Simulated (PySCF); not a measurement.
## Core levels of WCp(NO)2(CN), C6H5N3O2W

Geometry (Å), atoms numbered from 1 in this order:
```xyz
17

W     0.105    0.197   -0.745
C     0.712   -1.068    1.197
C    -0.702   -1.152    1.090
C    -1.244    0.149    1.239
C    -0.156    1.054    1.437
C     1.050    0.301    1.413
H     1.409   -1.903    1.131
H    -1.268   -2.060    0.887
H    -2.301    0.409    1.209
H    -0.237    2.128    1.598
H     2.055    0.698    1.550
N     1.657    0.306   -1.706
O     2.702    0.403   -2.202
N    -0.629    1.594   -1.671
O    -1.101    2.545   -2.137
C    -0.783   -1.351   -1.846
N    -1.296   -2.250   -2.383
```

Calculated values (PySCF integrals, density fitting): core levels, PBE0/pcSseg-1 (x2c-TZVPall-2c with s functions decontracted on W), isolated molecule, Gaussian nuclear model, structure from PBE0-D3(BJ)/def2-SVP.

Spinor energies are not binding energies: they lack relaxation and carry the functional's self-interaction error, while the splittings of deep shells compare well with spectra.

**Question.** List the spinor energies −ε of W1 between 25 eV and 9 keV with their spin–orbit splittings (two-component X2C with spin–orbit coupling (screened-nuclear two-electron part)).

**Answer.** 
| shell | −ε (eV) | splitting (eV) |
| --- | --- | --- |
| 3s | 2782.7 |  |
| 3p1/2 | 2546.6 | 293.44 |
| 3p3/2 | 2253.2 |  |
| 3d3/2 | 1857.2 | 63.49 |
| 3d5/2 | 1793.7 |  |
| 4s | 582.2 |  |
| 4p1/2 | 484.0 | 68.23 |
| 4p3/2 | 415.7 |  |
| 4d3/2 | 254.34 | 12.72 |
| 4d5/2 | 241.63 |  |
| 4f5/2 | 38.29 | 2.20 |
| 4f7/2 | 36.09 |  |
| 5s | 83.39 |  |
| 5p1/2 | 53.71 | 9.79 |
| 5p3/2 | 43.92 |  |

Time and hardware: the PySCF run behind this (17 atoms in its input) took 21 min of wall time on one thread of Arm Neoverse V2, with a peak memory of 2.7 GiB. The host was shared, so the time is rough.
